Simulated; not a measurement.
Reaction (ligand exchange at the Si–F bond): `FC1=N[SiH]1F` + NH₃ → `N[SiH]1N=C1F` + H–F

Computed with an electronic-structure code on PBE0-D4/def2-TZVP structures; ΔE is electronic, products minus reactants. CCSD(T)/CBS is the MP2 limit (def2-TZVPP, def2-QZVPP) plus CCSD(T) − MP2 in def2-TZVPP, frozen cores. This one scheme is used for every species. DFT in def2-TZVPP. B3LYP here is the variant with VWN-RPA as its local correlation; programs differ in this. One conformer a species, not always the lowest.

`FC1=N[SiH]1F`:

Z-matrix (Å, degrees):
```
Si
F 1 1.581
C 1 1.750 2 122.9
N 1 1.760 2 119.6 3 -50.1
H 1 1.467 2 107.6 3 163.8
F 3 1.310 1 163.3 2 76.5
```

NH₃:

Cartesian coordinates in Å:
```
N -0.070 0.194 0.192
H -0.872 -0.107 -0.347
H 0.614 0.547 -0.465
H 0.328 -0.633 0.620
```

`N[SiH]1N=C1F`:

Z-matrix (Å, degrees):
```
Si
N 1 1.773
C 1 1.763 2 42.1
N 1 1.683 2 121.7 3 109.5
H 1 1.473 2 120.8 3 -107.7
F 3 1.322 1 164.1 2 171.6
H 4 1.006 1 124.2 2 -33.9
H 4 1.005 1 122.3 2 145.5
```

H–F:

Cartesian coordinates in Å:
```
F -0.066 0.018 -0.455
H 0.066 -0.018 0.455
```

```
       species  B3LYP energy (Eh)
`FC1=N[SiH]1F`         -582.80321
           NH₃          -56.58862
`N[SiH]1N=C1F`         -538.87322
           H–F         -100.49272
```

Problem. Work out ΔE.

Solution. ΔE = (-538.87322) + (-100.49272) − (-582.80321) − (-56.58862) = 0.02589 Eh = +16.2 kcal/mol. CCSD(T)/CBS gives +14.0 kcal/mol.

Largest T1 diagnostic among the species: 0.014.

From BLYP to BHLYP (50 % exact exchange), in def2-TZVPP and without D4, ΔE moves by −0.9 kcal/mol. In def2-TZVPP, CCSD(T) changes the Hartree–Fock value by −2.3 kcal/mol (the triples alone add −0.3 kcal/mol) and MP2 changes it by −3.0 kcal/mol.

Wall times of runs on species here (2 to 8 atoms): PBE0-D4/def2-TZVPP single point (4 runs), 0.15 to 2.2 s each; PBE0-D4/def2-TZVP relaxation (4 runs), 0.76 to 24 s each; MP2/def2-QZVPP single point (2 runs), 12 to 14 s each; PBE0-D4/def2-TZVP vibrational analysis (4 runs), 1.2 to 70 s each. They ran on 2 threads of various AMD EPYC, Arm Neoverse and Intel Xeon processors (where recorded). Some hosts were shared with other jobs. The program was a development build.
